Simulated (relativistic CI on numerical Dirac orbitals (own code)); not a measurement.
**Ds⁶⁷⁺: q coefficients and field-shift factors**

Method of calculation: Dirac-Coulomb-Breit CI, separate exchange-only KLI orbitals for each configuration, derivatives by finite differences, unscaled Slater integrals, QED left out (own radial code, finite nucleus).

CI space (outside the closed core [Ar] 3d10): 4s2 4p6 4d7, 4s2 4p6 4d6 4f, 4s2 4p5 4d8, 4s2 4p4 4d9, 4s 4p6 4d8, 4p6 4d9, 4s2 4p6 4d6 5s, 4s 4p5 4d9. Levels of other configurations are missing.

With x = (α/α₀)² − 1 an excitation energy changes as ω = ω₀ + qx; K = 2q/ω₀ is the relative enhancement. Terms are leading LS components, so labels can repeat. The field-shift factor is F = δν/δ⟨r²⟩ for the transition from the lowest level.

Lowest level 4s2 4p6 4d7 4F_9/2.

```csv
Level,ω₀ (cm⁻¹),q (cm⁻¹),K,F (GHz/fm²)
4s2 4p6 4d7 2P_3/2,67563,6347,0.188,-5.38
4s2 4p6 4d7 2D_5/2,114158,10290,0.18,3.74
4s2 4p6 4d7 4F_7/2,1109379,1.189e+06,2.14,297
4s2 4p6 4d7 4F_9/2,1147030,1.183e+06,2.06,298
4s2 4p6 4d7 4P_3/2,1162968,1.192e+06,2.05,298
4s2 4p6 4d7 4P_5/2,1178799,1.195e+06,2.03,298
4s2 4p6 4d7 2P_1/2,1181521,1.192e+06,2.02,289
4s2 4p6 4d7 2H_11/2,1198381,1.181e+06,1.97,303
4s2 4p6 4d7 2F_7/2,1237982,1.19e+06,1.92,300
4s2 4p6 4d7 2F_5/2,1252283,1.187e+06,1.9,301
4s2 4p6 4d7 2D_3/2,1357550,1.195e+06,1.76,306
4s2 4p6 4d7 4F_5/2,2257255,2.377e+06,2.11,593
4s2 4p6 4d7 4P_3/2,2281688,2.381e+06,2.09,589
4s2 4p6 4d7 2H_9/2,2313831,2.371e+06,2.05,599
4s2 4p6 4d7 4P_1/2,2314078,2.382e+06,2.06,584
4s2 4p6 4d7 2G_7/2,2323644,2.371e+06,2.04,593
4s2 4p6 4d7 2D_5/2,2462083,2.383e+06,1.94,598
4s2 4p6 4d6 4f 4G°_9/2,2905376,30860,0.0212,448
4s2 4p6 4d6 4f 4H°_11/2,2946592,34090,0.0231,452
4s2 4p6 4d6 4f 4F°_7/2,2946875,39920,0.0271,452
4s2 4p6 4d6 4f 4D°_5/2,2968512,37600,0.0253,452
4s2 4p6 4d6 4f 4D°_3/2,2975319,35250,0.0237,453
4s2 4p6 4d6 4f 4D°_1/2,2976892,38790,0.0261,453
```

At this charge energies of transitions that change n are usually good to better than 1 %, and those within a shell (Δn = 0) to a few per cent.
